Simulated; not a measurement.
Reaction (redistribution): `[NH2][Zn][CH2]C=O` + `O[SiH2]S` → `[NH2][Zn][SH]` + `O=CC[SiH2]O`

Computed with an electronic-structure code on PBE0-D4/def2-TZVP structures; ΔE is electronic, products minus reactants. CBS: MP2 limit from def2 TZ/QZ plus the TZ coupled-cluster correction, frozen cores. DFT in def2-TZVPP. B3LYP here is the variant with VWN-RPA as its local correlation; programs differ in this. Scalar relativity is left out up to krypton. One conformer a species, not always the lowest.

```
             level  ΔE (kJ/mol)  difference from CCSD(T)/CBS
            PBE-D4        -28.9                          8.9
         r2SCAN-D4        -34.2                          3.6
               PBE        -27.2                         10.6
            r2SCAN        -33.7                          4.1
             B3LYP        -31.1                          6.7
     HF/def2-TZVPP        -45.1                         -7.3
   CCSD/def2-TZVPP        -35.2                          2.6
SCS-MP2/def2-QZVPP        -33.9                          3.9
      HF/CBS(def2)        -46.4                         -8.6
     MP2/CBS(def2)        -34.0                          3.8
       CCSD(T)/CBS        -37.8                            0
```

Largest T1 diagnostic among the species: 0.016.

From PBE to PBE0 (25 % exact exchange), in def2-TZVPP and without D4, ΔE moves by −5.1 kJ/mol. In def2-TZVPP, CCSD(T) changes the Hartree–Fock value by +11.6 kJ/mol (the triples alone add +1.7 kJ/mol) and MP2 by +15.4 kJ/mol.

Wall times of runs on species here (6 to 11 atoms): PBE-D4/def2-TZVPP single point (4 runs), 1.2 to 3.9 s each; r2SCAN-D4/def2-TZVPP single point (4 runs), 2.7 to 7.5 s each; PBE0-D4/def2-TZVP relaxation (4 runs), 11 to 46 s each; CCSD(T)/def2-TZVPP single point (2 runs), 49 s to 2.2 min each. They ran on 2 to 4 threads of various AMD EPYC and Arm Neoverse processors. The hosts were shared with other jobs. The program was a development build.
